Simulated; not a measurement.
Fractional charge and spin in the 6s shell of berkelium: the spin-up occupation runs from 0 to 1 and the spin-down occupation from 0 to 1; the fullest corner is Bk3+, [Xe] 4f14 5d10 5f(up 4, down 4) 6p6 6s(up 1, down 1). Calculated with a radial shooting solver on a logarithmic mesh with Libxc functionals: scalar-relativistic Kohn-Sham, PBE, spin-polarised, spherical densities, finite nucleus; Fermi nuclear charge, rms radius of each element as measured or else 0.836 A^(1/3) + 0.57 fm. Energy (eV) minus the two flat planes that join the four corners (they meet along the diagonal where the two added fractions sum to one electron); zero is where a piecewise linear energy would lie.

| down \ up | 0 | 0.25 | 0.5 | 0.75 | 1 |
|---|---|---|---|---|---|
| 0 | 0.000 | -1.400 | -1.861 | -1.392 | 0.000 |
| 0.25 | -1.400 | -1.807 | -1.285 | 0.158 | -1.339 |
| 0.5 | -1.861 | -1.285 | 0.210 | -1.235 | -1.778 |
| 0.75 | -1.392 | 0.158 | -1.235 | -1.727 | -1.329 |
| 1 | 0.000 | -1.339 | -1.778 | -1.329 | 0.000 |

Corners above the fullest one (they belong to Bk4+ and the next ion): (up 1, down 0) 89.223 eV, (up 0, down 1) 89.223 eV, (up 0, down 0) 193.85 eV. With half an added electron in each spin the energy lies 0.210 eV from the planes, and with half an added electron in spin up alone -1.861 eV. The planes are only a guide here: the flat-plane condition holds for ground states with one frontier orbital, while this shell lies below other occupied shells, so the corners above the fullest one are inner-hole states and not the ground states of those ions.

Run times: 15 timed runs behind this took 0.28 to 2.9 s of wall time each (median 0.3 s), on one thread (processor not recorded).
